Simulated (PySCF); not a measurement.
The aim was a calculation of C4H10O (SMILES CCCCO), singlet, geometry from GFN2-xTB with M06/STO-3G run with PySCF.

Here is a job for PySCF.
```python
from pyscf import gto, scf, dft

mol = gto.M(
    atom='''
C    -2.50952667   -0.11271046    0.13381353
C    -1.18241311   -0.05565564   -0.61255972
C     0.00006199    0.00132060    0.34916149
C     1.33492427    0.05877013   -0.38525329
O     2.37065623    0.10911372    0.57317068
H    -2.55146089   -0.99462734    0.76884867
H    -3.34093224   -0.15286017   -0.56605456
H    -2.63091770    0.76660652    0.76220143
H    -1.16625082    0.82520369   -1.25876653
H    -1.08678075   -0.93632417   -1.25211817
H    -0.07888728    0.88179725    0.98877387
H     0.00049772   -0.87784502    0.99541510
H     1.36587285    0.94922887   -1.03103334
H     1.44614708   -0.83012390   -1.02431772
H     3.21918334    0.14568675    0.12071370
''',
    basis='sto-3g',
    verbose=4,
)

mf = dft.RKS(mol)
mf0 = mf
mf = mf0.density_fit(auxbasis='def2-universal-jkfit')
mf0.xc = 'm06'
mf.kernel()
```

What the program printed (banner, timings and long lists left out):

```
PySCF version 2.14.0

[INPUT] verbose = 4
[INPUT] num. atoms = 15
[INPUT] num. electrons = 42
[INPUT] charge = 0
[INPUT] spin (= nelec alpha-beta = 2S) = 0
[INPUT] symmetry False subgroup None
[INPUT] Mole.unit = angstrom
[INPUT] Symbol           X                Y                Z      unit          X                Y                Z       unit  Magmom
[INPUT]  1 C     -2.509526670000  -0.112710460000   0.133813530000 AA   -4.742318108592  -0.212991900774   0.252870923461 Bohr   0.0
[INPUT]  2 C     -1.182413110000  -0.055655640000  -0.612559720000 AA   -2.234436943995  -0.105173916887  -1.157570105740 Bohr   0.0
[INPUT]  3 C      0.000061990000   0.001320600000   0.349161490000 AA    0.000117144122   0.002495572320   0.659819589345 Bohr   0.0
[INPUT]  4 C      1.334924270000   0.058770130000  -0.385253290000 AA    2.522641267335   0.111059450005  -0.728023206688 Bohr   0.0
[INPUT]  5 O      2.370656230000   0.109113720000   0.573170680000 AA    4.479891010194   0.206195047232   1.083135607831 Bohr   0.0
[INPUT]  6 H     -2.551460890000  -0.994627340000   0.768848670000 AA   -4.821562299639  -1.879573268605   1.452913417536 Bohr   0.0
[INPUT]  7 H     -3.340932240000  -0.152860170000  -0.566054560000 AA   -6.313446934330  -0.288863856654  -1.069688089961 Bohr   0.0
[INPUT]  8 H     -2.630917700000   0.766606520000   0.762201430000 AA   -4.971713909271   1.448676368106   1.440351954452 Bohr   0.0
[INPUT]  9 H     -1.166250820000   0.825203690000  -1.258766530000 AA   -2.203894642349   1.559408971080  -2.378723996469 Bohr   0.0
[INPUT] 10 H     -1.086780750000  -0.936324170000  -1.252118170000 AA   -2.053717974949  -1.769396245111  -2.366160416892 Bohr   0.0
[INPUT] 11 H     -0.078887280000   0.881797250000   0.988773870000 AA   -0.149075353912   1.666355299895   1.868511813426 Bohr   0.0
[INPUT] 12 H      0.000497720000  -0.877845020000   0.995415100000 AA    0.000940554487  -1.658886667613   1.881061919257 Bohr   0.0
[INPUT] 13 H      1.365872850000   0.949228870000  -1.031033340000 AA    2.581125607479   1.793782593830  -1.948370637896 Bohr   0.0
[INPUT] 14 H      1.446147080000  -0.830123900000  -1.024317720000 AA    2.732821917039  -1.568706820456  -1.935679955339 Bohr   0.0
[INPUT] 15 H      3.219183340000   0.145686750000   0.120713700000 AA    6.083374857363   0.275308057478   0.228115832483 Bohr   0.0

nuclear repulsion = 185.584965140894
number of shells = 25
number of NR pGTOs = 105
number of NR cGTOs = 35
basis = sto-3g
ecp = {}

******** <class 'pyscf.df.df_jk.DFRKS'> ********
method = DFRKS
initial guess = minao
damping factor = 0
level_shift factor = 0
DIIS = <class 'pyscf.scf.diis.CDIIS'>
diis_start_cycle = 1
diis_space = 8
diis_damp = 0
SCF conv_tol = 1e-09
SCF conv_tol_grad = None
SCF max_cycles = 50
direct_scf = False
XC library pyscf.dft.libxc version 7.1.2
    S. Lehtola, C. Steigemann, M. J. T. Oliveira, and M. A. L. Marques,  SoftwareX 7, 1–5 (2018)
XC functionals = LDA,VWN
    P. A. M. Dirac,  Math. Proc. Cambridge Philos. Soc. 26, 376 (1930)
    F. Bloch,  Z. Phys. 57, 545 (1929)
    S. H. Vosko, L. Wilk, and M. Nusair,  Can. J. Phys. 58, 1200 (1980)
radial grids:
    Treutler-Ahlrichs [JCP 102, 346 (1995); DOI:10.1063/1.469408] (M4) radial grids

becke partition: Becke, JCP 88, 2547 (1988); DOI:10.1063/1.454033
pruning grids: <function nwchem_prune>
grids dens level: 3
symmetrized grids: False
atomic radii adjust function: <function treutler_atomic_radii_adjust>
small_rho_cutoff = 0
Set gradient conv threshold to 3.16228e-05
Initial guess from minao.
tot grids = 168640
init E= -228.863901622265
  HOMO = -0.287835306488694  LUMO = 0.155873406790215  gap/eV = 12.07393
cycle= 1 E= -228.558130710642  delta_E= 0.306  |g|= 0.502  |ddm|= 4.54
  HOMO = 0.0903402553700537  LUMO = 0.328302006007453  gap/eV = 6.47527
cycle= 2 E= -228.511902577588  delta_E= 0.0462  |g|= 0.653  |ddm|= 1.63
  HOMO = -0.0567859223359206  LUMO = 0.27998278745684  gap/eV = 9.16394
cycle= 3 E= -228.641475428298  delta_E= -0.13  |g|= 0.0599  |ddm|= 0.946
  HOMO = -0.0563918412948503  LUMO = 0.272973213884579  gap/eV = 8.96248
cycle= 4 E= -228.642508927825  delta_E= -0.00103  |g|= 0.0163  |ddm|= 0.0986
  HOMO = -0.0559085250126621  LUMO = 0.274439316539369  gap/eV = 8.98922
cycle= 5 E= -228.642589453818  delta_E= -8.05e-05  |g|= 0.000944  |ddm|= 0.0215
  HOMO = -0.0559573929528799  LUMO = 0.274351592199196  gap/eV = 8.98817
cycle= 6 E= -228.642589882731  delta_E= -4.29e-07  |g|= 0.000149  |ddm|= 0.00212
  HOMO = -0.0559820097849246  LUMO = 0.274336133736225  gap/eV = 8.98841
cycle= 7 E= -228.642589889411  delta_E= -6.68e-09  |g|= 5.62e-05  |ddm|= 0.000275
  HOMO = -0.0559781752923492  LUMO = 0.274337836152166  gap/eV = 8.98836
cycle= 8 E= -228.642589890362  delta_E= -9.51e-10  |g|= 5.75e-06  |ddm|= 7.76e-05
  HOMO = -0.0559797266067196  LUMO = 0.274337342443773  gap/eV = 8.98839
Extra cycle  E= -228.642589890358  delta_E= 3.69e-12  |g|= 6.86e-06  |ddm|= 1.75e-05
converged SCF energy = -228.642589890358
```

Problem. Find the mistake and give the fix.

Solution. xc was set on the first object after density_fit() had made a second one. The run ends without an error, but with the wrong result: -228.64259 Eh against -230.48921 Eh for the correct input (1158.8 kcal/mol). Signs: functional in use LDA,VWN in place of m06. Mend: set xc ahead of density_fit(), or leave density fitting out, as below; the M06 energy quoted is from this input without density fitting.
```diff
 mf = dft.RKS(mol)
-mf0 = mf
-mf = mf0.density_fit(auxbasis='def2-universal-jkfit')
-mf0.xc = 'm06'
+mf.xc = 'm06'
 mf.kernel()
```
